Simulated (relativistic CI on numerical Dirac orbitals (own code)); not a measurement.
# Sensitivity of the levels of Rg⁵⁰⁺ to α and to the nuclear radius

Calculated at this level of theory: Dirac-Coulomb-Breit CI, KLI orbitals optimised for each configuration, derivatives by finite differences, unscaled Slater integrals, QED left out (own radial code, finite nucleus).

Configurations in the expansion (outside the closed core [Kr] 4d10): 4f14 5s, 4f14 5p, 4f14 5d, 4f13 5s2, 4f14 5f, 4f12 5s 5p2, 4f13 5s 5p, 4f13 5p2. Levels of other configurations are missing.

With x = (α/α₀)² − 1 an excitation energy changes as ω = ω₀ + qx; K = 2q/ω₀ is the relative enhancement. Terms are leading LS components, so labels can repeat. The field-shift factor is F = δν/δ⟨r²⟩ for the transition from the lowest level.

Lowest level 4f14 5s 2S_1/2.

| Level | ω₀ (cm⁻¹) | q (cm⁻¹) | F (GHz/fm²) |
| --- | --- | --- | --- |
| 4f14 5p 2P°_1/2 | 914843 | 237600 | -24700 |
| 4f14 5p 2P°_3/2 | 3036679 | 3.896e+06 | -31300 |
| 4f13 5s2 2F°_7/2 | 3091149 | -4.984e+06 | 32300 |
| 4f13 5s2 2F°_5/2 | 3378631 | -4.723e+06 | 32400 |
| 4f13 5s 5p 4D_7/2 | 3907216 | -4.774e+06 | 7700 |
| 4f13 5s 5p 2G_9/2 | 3972420 | -4.756e+06 | 7620 |
| 4f13 5s 5p 2G_7/2 | 3974439 | -4.748e+06 | 7580 |
| 4f13 5s 5p 2D_5/2 | 3978608 | -4.751e+06 | 7570 |
| 4f13 5s 5p 4G_5/2 | 4196919 | -4.512e+06 | 7800 |
| 4f13 5s 5p 2G_7/2 | 4261968 | -4.493e+06 | 7690 |
| 4f13 5s 5p 2D_5/2 | 4267139 | -4.481e+06 | 7680 |
| 4f13 5s 5p 4F_3/2 | 4270032 | -4.334e+06 | 7310 |
| 4f14 5d 2D_3/2 | 4394023 | 3.849e+06 | -30900 |

At this charge energies of transitions that change n are usually good to better than 1 %, and those within a shell (Δn = 0) to a few per cent.

Problem. Which transition from the lowest level has the largest |K|?

Solution. 4f13 5s2 2F°_7/2 at 3091149 cm⁻¹, K = -3.22.
